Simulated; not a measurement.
All-electron atom: Rb4+ in [Ar] 3d10 4s2 4p1 5s2 (not the ground configuration). Calculated with a radial shooting solver on a logarithmic mesh with Libxc functionals: Dirac Kohn-Sham, PBE, spin-unpolarised, spherical densities, finite nucleus; open shells are shared between the two j in proportion to 2j + 1; Fermi nuclear charge, rms radius 4.2036 fm.

Spin-orbit splittings of the eigenvalues, e(l+1/2) - e(l-1/2), with zeta = 2 splitting/(2l+1) and mean radii in bohr:

shell  occ.  splitting (eV)  zeta (eV)  <r> j=l-1/2  <r> j=l+1/2
2p        6           60.82      40.55       0.1522       0.1563
3p        6           9.178      6.118       0.5102       0.5205
3d       10           1.570     0.6280       0.5182       0.5218
4p        1           1.335     0.8901        1.439        1.462

Run time: the run behind this took 0.07 s (wall time) on one thread (processor not recorded).
